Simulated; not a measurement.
Reactions of `CC(=O)O[Si](F)(Cl)Cl`.

Gas-phase electronic energies from the program, PBE0-D4/def2-TZVP geometries. CBS: MP2 limit from def2 TZ/QZ plus the TZ coupled-cluster correction, frozen cores. This one scheme is used for every species, atoms too. Open shells (•) are unrestricted, without spin–orbit coupling. Spin–orbit coupling would lower the free atoms: a little for C, Cl, F, O, Si. Elements past krypton have def2 core potentials. For I outer-core shells are correlated without core-valence functions, so the limit isn't a true one: a few kJ/mol of doubt a bond, and 10 to 20 or more in all where bonds break to atoms. Each species was taken in one conformer, which may not be the lowest.

Order these by ΔE at CCSD(T)/CBS, lowest first. (Best estimate.)
A. `CC(=O)O[Si](F)(Cl)Cl` + H–F → `F[Si](F)(Cl)Cl` + `CC(=O)O`
B. `CC(=O)O[Si](F)(Cl)Cl` + HCl → `F[Si](Cl)(Cl)Cl` + `CC(=O)O`
C. `CC(=O)O[Si](F)(Cl)Cl` + HI → `F[Si](Cl)(Cl)I` + `CC(=O)O`
D. `CC(=O)O[Si](F)(Cl)Cl` → 2 C• + 2 Cl• + F• + 3 H• + 2 O• + Si•
E. `CC(=O)O[Si](F)(Cl)Cl` + `O[SiH2]S` → `O[SiH2]S[Si](F)(Cl)Cl` + `CC(=O)O`
F. `CC(=O)O[Si](F)(Cl)Cl` + `CC(=O)O` → `CC(=O)OC(C)=O` + `O[Si](F)(Cl)Cl`
G. `CC(=O)O[Si](F)(Cl)Cl` + `C=CCC=C` → `C=C[Si](F)(Cl)Cl` + `C=CCOC(C)=O`
H. `CC(=O)O[Si](F)(Cl)Cl` + `C[SiH2]O` → `C[SiH2]OC(C)=O` + `O[Si](F)(Cl)Cl`

A (-0.55 eV), H (-0.21 eV), B (-0.03 eV), C (+0.13 eV), E (+0.22 eV), F (+0.31 eV), G (+1.26 eV), D (+48.88 eV).

Largest T1 diagnostic: 0.015, for `CC(=O)OC(C)=O`.

Wall-clock times of runs on species here (2 to 15 atoms): PBE0-D4/def2-TZVP relaxation (17 runs), 0.65 s to 1.8 min each on 2 to 4 threads, plus one NVIDIA H100 GPU for 6 of the runs; PBE0-D4/def2-TZVP vibrational analysis (14 runs), 1.2 s to 2.8 min each on 2 to 4 threads, plus one NVIDIA H100 GPU for 3 of the runs. They ran on various AMD EPYC and Intel Xeon processors (where recorded). Some hosts and some GPUs were shared, so the times are rough. The program was a development build.
